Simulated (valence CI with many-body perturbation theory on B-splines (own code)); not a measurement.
Ra XXIII: magnetic and hyperfine properties of the levels

Computed by configuration interaction combined with many-body perturbation theory (CI+MBPT): six valence electrons over a frozen Dirac-Fock core [Kr] 4d10 4f14, radial functions for each j: 9 s, 9 p, 8 d, 6 f, 3 g, 1 h, with the one-electron correlation potential Σ1 (screened to all orders), the two-electron term Σ2, the three-electron term Σ3, Breit, model QED; selected single and double excitations, second order for the rest, scaled by the run's own slope (own B-spline code, finite nucleus).

No measured spectrum was set against this ion. As an estimate, levels hold to about 250 cm⁻¹ or 0.2 % of their energy and the worst to 1 %, as in measured heavy ions of charge 2 to 7; those with d or f electrons hold less well. Among the levels kept, up to 270 cm⁻¹ of a level comes from second order outside the variational space, and about a tenth of that is noise between levels of different J, which matters for small intervals. The list stops below the first excitations out of the core.

A/g_I is the dipole constant over the nuclear g factor μ/I (μ in nuclear magnetons, uniformly magnetised nucleus), B/Q the quadrupole constant per barn. Both hold the static response of the core; the bare values leave it out. Large factors of s and p1/2 electrons are usually good to 5 to 10 %; those of open d and f shells near neutrality can be off by tens of per cent, and small factors of p3/2, d and f electrons come from cancelling terms and can be off by a factor of two or in sign, in half-filled shells by more. B is blank for J = 1/2, where it vanishes, and for nearly pure S terms. Energies count from the lowest level. Levels with J = 0 are left out.

Levels are named by their leading jj configuration (3d3/2^4 stands for four electrons in 3d with j = 3/2), which in mixed levels can hold well under half, so a name can repeat and another be missing.

| Level | E (cm⁻¹) | g | A/g_I (MHz) | A/g_I bare | B/Q (MHz/b) | B/Q bare |
| --- | --- | --- | --- | --- | --- | --- |
| (5s^2 5p1/2^2 5p3/2^2) J=2 | 0 | 1.348 | 21500 | 19500 | 6630 | 6280 |
| (5s^2 5p1/2 5p3/2^3) J=1 | 381750 | 1.500 | -42100 | -41700 | -23800 | -22400 |
| (5s^2 5p1/2 5p3/2^3) J=2 | 401680 | 1.149 | 85900 | 81600 | -54400 | -51300 |
| (5s^2 5p1/2^2 5p3/2 5d3/2) J=2 | 718370 | 1.058 | 18100 | 16800 | -733 | -741 |
| (5s^2 5p1/2^2 5p3/2 5d3/2) J=1 | 728740 | 1.155 | 6860 | 5810 | -18700 | -17300 |
| (5s^2 5p1/2^2 5p3/2 5d3/2) J=3 | 734280 | 1.134 | 15000 | 13700 | 43000 | 40000 |
| (5s^2 5p1/2^2 5p3/2 5d5/2) J=2 | 788990 | 1.316 | 61000 | 57900 | -34500 | -32600 |
| (5s^2 5p1/2^2 5p3/2 5d5/2) J=4 | 794200 | 1.271 | 9600 | 8660 | 46000 | 42400 |

The calculation behind this took 7.7 min of wall time on one thread of Intel Xeon at 2.3 GHz. The host was shared with other jobs, which can slow a run.
